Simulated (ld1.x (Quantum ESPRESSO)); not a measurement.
**Scattering properties, ultrasoft potential for thulium**

ld1.x (Quantum ESPRESSO) 7.5 input, shortened:

```
&input
   title='Tm', zed=69., rel=1, dft='PBE', iswitch=3,
   config='[Xe] 4f12 5d1 6s1 6p0'
 /
 &inputp
   pseudotype=3, tm=.true., lloc=-1, rcloc=1.60,
   nlcc=.false.,
   which_augfun='PSQ', rmatch_augfun_nc=.true.
 /
6
6S  1  0   1.00   0.00  3.05  3.25  0.0
6S  1  0   0.00   1.70  3.05  3.25  0.0
6P  2  1   0.00   0.00  3.20  3.40  0.0
6P  2  1   0.00   1.15  3.20  3.40  0.0
5D  3  2   1.00   0.00  1.95  2.05  0.0
5D  3  2   0.00  -0.25  1.95  2.05  0.0
 &test
   configts(1)='5d1 6s1 6p0'
 /
```

The phase is arctan(r·u′/u) with u = r·R(r), unwrapped; energies in Ry, scanned from -3 to 5 Ry. A pole is an energy at which the radial function vanishes at the test radius. The pseudo phase is shifted by a multiple of π to meet the all-electron one at the reference energy, and phase errors are pseudo minus all-electron; the curves can meet again beyond the range given. Levels narrower than the energy grid can be missing from the lists of poles.

Task: For each channel, where are the poles, and over which energies does the pseudopotential scatter like the atom?

Result:

| channel | radius (bohr) | reference energy (Ry) | poles, all-electron | poles, pseudo | unbroken range about the reference energy with phases within 0.05 rad | phase error 1 Ry above the reference energy (rad) |
| --- | --- | --- | --- | --- | --- | --- |
| s | 3.71 | -0.73 | 0.06, 4.41 | 0.06, 3.86 | below 3.9 | -0.001 |
| p | 3.71 | -0.44 | -2.70, 0.93 | 0.93, 4.16 | -2.6 to 2.4 | -0.000 |
| d | 3.71 | -0.59 | -0.36, 2.59 | -0.36, 2.58 | below 4.3 | -0.000 |

Note: ghost state, extra bound levels that the all-electron valence spectrum of the same l lacks: p at -41.4 eV (s not tested). A true bound ghost makes a file unfit for plane-wave use. Its overlap operator is not positive definite in a basis up to 400 Ry (lowest eigenvalue s -0.02), so the file is unfit for use: the generalised eigenproblem breaks down once the basis is large enough, and its test numbers describe a broken file.

Phases in the d channel:

```csv
E (Ry),all-electron,pseudo
-3.00,1.400,1.400
-2.76,1.391,1.391
-2.52,1.380,1.380
-2.28,1.367,1.367
-2.04,1.351,1.351
-1.80,1.330,1.330
-1.56,1.300,1.300
-1.32,1.254,1.254
-1.08,1.164,1.164
-0.84,0.879,0.879
-0.60,-0.961,-0.961
-0.36,-1.575,-1.575
-0.12,-1.730,-1.730
0.12,-1.842,-1.842
0.36,-1.986,-1.986
0.60,-2.267,-2.268
0.84,-3.011,-3.015
1.08,-3.954,-3.957
1.32,-4.331,-4.333
1.56,-4.489,-4.490
1.80,-4.575,-4.576
2.04,-4.631,-4.632
2.28,-4.671,-4.673
2.52,-4.704,-4.705
2.76,-4.732,-4.734
3.00,-4.760,-4.762
3.24,-4.787,-4.791
3.48,-4.819,-4.824
3.72,-4.857,-4.865
3.96,-4.909,-4.924
4.20,-4.992,-5.024
4.44,-5.156,-5.247
4.68,-5.607,-5.971
4.92,-6.745,-7.105
```

Run time: the calculation behind this needed 2.5 s of wall time on one thread (processor not recorded).
